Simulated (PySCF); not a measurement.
Choosing a molecule for a target property.

Species are written as SMILES; each is one conformer at its optimised geometry, gas phase (atoms past krypton carry core potentials, spin–orbit coupling is left out); the electronic structure was computed with PySCF and density fitting.

Dipoles, sizes and rotational constants follow the conformer. The torsions of the flexible species, by atom-mapped SMILES:
- `[CH3:1][NH:2][N:3]([CH3:4])[CH2:5][C:6]([F:7])([F:8])[F:9]`: C1–N2–N3–C4 85°, N2–N3–C5–C6 136°, N3–C5–C6–F7 -60°
- `[CH2:1]=[C:2]([CH3:3])[AlH-:4]1[O+:5]([CH3:6])[AlH2-:7][O+:8]1[CH3:9]`: C1–C2–Al4–O5 137°
- `[CH3:1][N:2]([CH3:3])[SiH:4]1[NH:5][SiH2:6][NH:7]1`: C1–N2–Si4–N5 -46°

(1) Wanted: electronic spatial extent ⟨r²⟩ about the centre of nuclear charge between 1200 bohr² and 1300 bohr² (CAM-B3LYP/def2-SVPD) and static isotropic polarisability below 110 au (CAM-B3LYP/def2-SVPD), at PBE0-D3(BJ)/def2-SVP geometries. Which candidate meets both?
A. `CNN(C)CC(F)(F)F`
B. `C=[C](C)[AlH-]1[O+](C)[AlH2-][O+]1C`
C. `[BH3-][n+]1ccccc1C#N`
D. `[SiH2]1N[SiH](N(C)C)N1`

(2) Wanted: smallest rotational constant above 0.9 GHz (PBE0-D3(BJ)/def2-SVP) and HOMO energy below -8 eV (CAM-B3LYP/def2-SVPD), at PBE0-D3(BJ)/def2-SVP geometries. Which candidate meets both?
A. `C=[C](C)[AlH-]1[O+](C)[AlH2-][O+]1C`
B. `[BH3-][n+]1ccccc1C#N`
C. `C[N](C)(C)->[W](<-[C-]#[O+])(<-[C-]#[O+])(<-[C-]#[O+])(<-[C-]#[O+])<-[C-]#[O+]`
D. `CNN(C)CC(F)(F)F`

(3) Wanted: HOMO–LUMO gap below 6.7 eV (CAM-B3LYP/def2-SVPD) and lowest triplet excitation (Tamm–Dancoff) below 5 eV (TDA CAM-B3LYP/def2-SVPD), at PBE0-D3(BJ)/def2-SVP geometries. Which candidate meets both?
A. `C=[C](C)[AlH-]1[O+](C)[AlH2-][O+]1C`
B. `C[N](C)(C)->[W](<-[C-]#[O+])(<-[C-]#[O+])(<-[C-]#[O+])(<-[C-]#[O+])<-[C-]#[O+]`
C. `CN(C)[SiH]1N[SiH2]N1`
D. `[BH3-][n+]1ccccc1C#N`
E. `CNN(C)CC(F)(F)F`

(4) Wanted: lowest singlet excitation between 5.9 eV and 6.3 eV (TDDFT CAM-B3LYP/def2-SVPD) and dipole moment below 5 D (CAM-B3LYP/def2-SVPD), at PBE0-D3(BJ)/def2-SVP geometries. Which candidate meets both?
A. `[BH3-][n+]1ccccc1C#N`
B. `C=[C](C)[AlH-]1[O+](C)[AlH2-][O+]1C`
C. `CN(C)[SiH]1N[SiH2]N1`
D. `C[N](C)(C)->[W](<-[C-]#[O+])(<-[C-]#[O+])(<-[C-]#[O+])(<-[C-]#[O+])<-[C-]#[O+]`
E. `CNN(C)CC(F)(F)F`

Answers

(1) D. Computed values:
```csv
species,electronic spatial extent ⟨r²⟩ about the centre of nuclear charge,static isotropic polarisability
[BH3-][n+]1ccccc1C#N,1128 bohr²,100.4 au
[SiH2]1N[SiH](N(C)C)N1,1266 bohr²,95.9 au
CNN(C)CC(F)(F)F,1377 bohr²,71.0 au
C=[C](C)[AlH-]1[O+](C)[AlH2-][O+]1C,1862 bohr²,119.8 au
```

(2) B. Computed values:
```csv
species,smallest rotational constant,HOMO energy
C[N](C)(C)->[W](<-[C-]#[O+])(<-[C-]#[O+])(<-[C-]#[O+])(<-[C-]#[O+])<-[C-]#[O+],0.441 GHz,-7.28 eV
C=[C](C)[AlH-]1[O+](C)[AlH2-][O+]1C,0.708 GHz,-8.57 eV
CNN(C)CC(F)(F)F,0.869 GHz,-8.33 eV
[BH3-][n+]1ccccc1C#N,1.009 GHz,-9.05 eV
```

(3) B. Computed values:
| species | HOMO–LUMO gap | lowest triplet excitation (Tamm–Dancoff) |
| --- | --- | --- |
| C[N](C)(C)->[W](<-[C-]#[O+])(<-[C-]#[O+])(<-[C-]#[O+])(<-[C-]#[O+])<-[C-]#[O+] | 6.27 eV | 2.55 eV |
| [BH3-][n+]1ccccc1C#N | 7.16 eV | 3.56 eV |
| CN(C)[SiH]1N[SiH2]N1 | 8.74 eV | 5.64 eV |
| C=[C](C)[AlH-]1[O+](C)[AlH2-][O+]1C | 8.98 eV | 4.14 eV |
| CNN(C)CC(F)(F)F | 9.53 eV | 6.26 eV |

(4) C. Computed values:
```
                                                                       species  lowest singlet excitation  dipole moment
C[N](C)(C)->[W](<-[C-]#[O+])(<-[C-]#[O+])(<-[C-]#[O+])(<-[C-]#[O+])<-[C-]#[O+]                    3.03 eV         6.68 D
                                                          [BH3-][n+]1ccccc1C#N                    4.48 eV         8.62 D
                                           C=[C](C)[AlH-]1[O+](C)[AlH2-][O+]1C                    5.80 eV         0.55 D
                                                          CN(C)[SiH]1N[SiH2]N1                    6.01 eV         0.89 D
                                                               CNN(C)CC(F)(F)F                    6.51 eV         3.32 D
```

Wall time of the runs with 16 to 24 atoms in the input: PBE0-D3(BJ)/def2-SVP geometry optimisation (4 runs), 64 s to 7.7 min each; TDDFT CAM-B3LYP/def2-SVPD (5 runs), 4.8 to 9.2 min each. They ran on 1 to 2 threads of various Arm Neoverse and Intel Xeon processors. The times give a sense of scale, and aren't a controlled comparison. The hosts were shared with other jobs, which can slow a run.
